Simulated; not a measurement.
`OC(F)(CF)CF` + `CF` → `FCC(F)(CF)CF` + H₂O  (formal exchange of groups at a C–O bond)

Calculated with an electronic-structure code (gas phase, PBE0-D4/def2-TZVP geometries, no zero-point term in ΔE). CBS: MP2 limit from def2 TZ/QZ plus the TZ coupled-cluster correction, frozen cores. This one scheme is used for every species. Functionals use def2-TZVPP. Each species was taken in one conformer, which may not be the lowest.

```
        level  ΔE (kJ/mol)
   r2SCANh-D4         -8.5
CCSD/def2-SVP         -1.7
```

Q: What does CCSD(T)/CBS give? (Best estimate.)

A: The calculation gave: -17.8 kJ/mol. The listed levels differ from it by 9.3, 16.1 kJ/mol.

Q: What do rigid-rotor, harmonic-oscillator terms from PBE0-D4/def2-TZVP frequencies (298.15 K, 1 bar) make of the CCSD(T)/CBS value? (Best estimate.)

A: The calculation gave: ΔZPE = -4.2 kJ/mol, ΔH = -19.2 kJ/mol, ΔS = -7 J/(mol·K), ΔG = -17.1 kJ/mol.

Largest T1 diagnostic among the species: 0.011.

The D4 term adds −5.9 kJ/mol with B3LYP and −3.4 kJ/mol with PBE0; it sums over pairs of atoms, weighted by their polarisabilities, and B3LYP, whose exchange is more repulsive, gets the larger term. Leaving LDA and LC-ωPBE aside and taking each functional with its dispersion term where it has one, the values, not all of them listed here, spread over 5.0 kJ/mol, from PBE-QIDH to CAM-B3LYP-D4. LDA lies −4.3 kJ/mol from PBE without D4.

B3LYP here is the variant with VWN-RPA as its local correlation; programs differ in this.

CCSD(T)/CBS has its own doubt, a few kJ/mol and more with outer-core shells, so smaller differences from it don't rank the levels.

Wall-clock times of runs on species here (3 to 14 atoms): PBE0-D4/def2-TZVPP single point (4 runs), 0.2 to 15 s each on 2 to 4 threads, plus one NVIDIA H100 GPU for one of the runs; PBE0-D4/def2-TZVP vibrational analysis (4 runs), 0.8 s to 3.3 min each on 2 to 4 threads, plus one NVIDIA H100 GPU for one of the runs. They ran on AMD EPYC 7R13 or Arm Neoverse V2 (where recorded). Some hosts and some GPUs were shared with other jobs. The program was a development build.
